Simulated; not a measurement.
A set of 12 reactions (redistribution), with CCSD(T)/CBS values in kJ/mol:

| reaction | ΔE |
| --- | --- |
| `FB(F)O[SiH3]` + `[SiH3]C[SiH2]Br` → `FB(F)C[SiH3]` + `[SiH3]O[SiH2]Br` | 2.5 |
| `C[N](C)[SnH2][N](C)C` + `C[N](C)[InH][OH]` → `C[N](C)[SnH]([N](C)C)[N](C)C` + `[OH][InH2]` | 4.0 |
| `[SiH3][SiH2][SiH2][SiH2][GeH2][SiH3]` + `Cl[B](Cl)[GeH3]` → `[SiH3][GeH2][B](Cl)Cl` + `[SiH3][SiH2][SiH2][SiH2][GeH3]` | 0.9 |
| `[NH2][In]([NH2])[Br]` + `[CH3][Ge]([NH2])([OH])[F]` → `[CH3][In]([NH2])[Br]` + `[NH2][Ge]([NH2])([OH])[F]` | -9.3 |
| `C[O][Ga]([OH])[O]C` + `[Cl][Au]` → `C[O][Ga]([OH])[Cl]` + `C[O][Au]` | 64.7 |
| `[OH][Ga]([F])[SH]` + `C[SiH2]C(F)F` → `[CH3][Ga]([F])[SH]` + `O[SiH2]C(F)F` | -38.8 |
| `B[SiH2]B` + `C#CN[SiH3]` → `B[SiH2]N[SiH3]` + `BC#C` | -175.5 |
| `[SiH3][SiH2][SiH2][SiH2][GeH2][SiH3]` + `[SiH3][GeH2][GeH2][SiH2][GeH3]` → `[SiH3][GeH2][SiH2][GeH2][SiH3]` + `[SiH3][SiH2][SiH2][GeH2][SiH2][GeH3]` | -0.5 |
| `C[O][Ge][Cl]` + `NC[SiH2]S` → `[SH][Ge][Cl]` + `CO[SiH2]CN` | -30.3 |
| `N[SiH2][CH2][GeH3]` + `C[SiH2]O[SiH3]` → `N[SiH2]O[SiH3]` + `C[SiH2][CH2][GeH3]` | -13.0 |
| `OC(F)(F)[SiH2]Cl` + `N[CH]([AlH2])[SiH3]` → `NC([SiH3])[SiH2]Cl` + `O[C](F)(F)[AlH2]` | -10.7 |
| `BSBS` + `C[S][AlH2]` → `[AlH2][S]BS` + `BSC` | -19.0 |

Program: an electronic-structure code. Geometries: PBE0-D4/def2-TZVP. ΔE: electronic, gas phase. CCSD(T)/CBS adds triple-zeta CCSD(T) − MP2 to the extrapolated MP2 energy (def2 sets, frozen cores). This one scheme is used for every species. DFT in def2-TZVPP. def2 core potentials past Kr. For Au, Br, Ga, Ge, In, Sn outer-core shells are correlated without core-valence functions, which leaves a few kJ/mol of doubt a bond. Scalar relativity is left out up to krypton. Each species was taken in one conformer, which may not be the lowest.

**Question.** Give the mean, mean absolute and largest difference (level minus CCSD(T)/CBS, kJ/mol) for: PBE-D4, PBE0-D4, ωB97X-V, B2PLYP, PBE, r2SCAN, PBE0, HF/def2-TZVPP, MP2/def2-TZVPP, CCSD/def2-TZVPP, CCSD(T)/def2-TZVPP, HF/def2-QZVPP, SCS-MP2/def2-QZVPP, CCSD/CBS(def2). (An estimate is asked.)

**Answer.** The calculation gave: 
```json
{"level": "PBE-D4", "mean": "0.9", "mean absolute": "6.4", "largest": "27.6"}
{"level": "PBE0-D4", "mean": "1.4", "mean absolute": "4.2", "largest": "21.3"}
{"level": "ωB97X-V", "mean": "1.6", "mean absolute": "3.0", "largest": "11.1"}
{"level": "B2PLYP", "mean": "-0.6", "mean absolute": "2.2", "largest": "-7.4"}
{"level": "PBE", "mean": "1.6", "mean absolute": "7.1", "largest": "29.0"}
{"level": "r2SCAN", "mean": "-0.5", "mean absolute": "4.5", "largest": "-20.1"}
{"level": "PBE0", "mean": "2.0", "mean absolute": "4.4", "largest": "22.5"}
{"level": "HF/def2-TZVPP", "mean": "1.7", "mean absolute": "7.4", "largest": "36.1"}
{"level": "MP2/def2-TZVPP", "mean": "-1.2", "mean absolute": "2.4", "largest": "-6.3"}
{"level": "CCSD/def2-TZVPP", "mean": "0.1", "mean absolute": "2.1", "largest": "-6.0"}
{"level": "CCSD(T)/def2-TZVPP", "mean": "-0.4", "mean absolute": "2.1", "largest": "5.5"}
{"level": "HF/def2-QZVPP", "mean": "1.7", "mean absolute": "7.8", "largest": "37.1"}
{"level": "SCS-MP2/def2-QZVPP", "mean": "-0.7", "mean absolute": "1.8", "largest": "-8.4"}
{"level": "CCSD/CBS(def2)", "mean": "0.5", "mean absolute": "1.5", "largest": "8.1"}
```

The largest T1 diagnostic in the set is 0.033, for `C[O][Au]` (customary mark 0.02).

CCSD(T)/CBS is a level of theory with its own doubt, and the functionals carry their triple-zeta basis error, so these figures describe this set and don't rank the functionals.

Wall-clock times of runs on species here (2 to 29 atoms): PBE-D4/def2-TZVPP single point (47 runs), 0.7 to 12 s each on 2 to 11 threads, plus one NVIDIA H100 GPU for 11 of the runs; PBE0-D4/def2-TZVPP single point (47 runs), 0.75 to 6.5 s each on 2 to 11 threads, plus one NVIDIA H100 GPU for 11 of the runs; CCSD(T)/def2-QZVPP single point (4 runs), 4.5 to 23 s each on one NVIDIA H100 GPU, with 2 threads; MP2/def2-QZVPP single point (43 runs), 2.6 s to 19 min each on 2 to 11 threads, plus one NVIDIA H100 GPU for 13 of the runs; CCSD(T)/def2-TZVPP single point (47 runs), 2 s to 15 min each on 2 to 11 threads, plus one NVIDIA H100 GPU for 16 of the runs; PBE0-D4/def2-TZVP vibrational analysis (23 runs), 8.5 s to 6.1 min each on 2 to 4 threads, plus one NVIDIA H100 GPU for 2 of the runs. They ran on various AMD EPYC, Arm Neoverse and Intel Xeon processors (where recorded). Some hosts and some GPUs were shared with other jobs. The program was a development build.
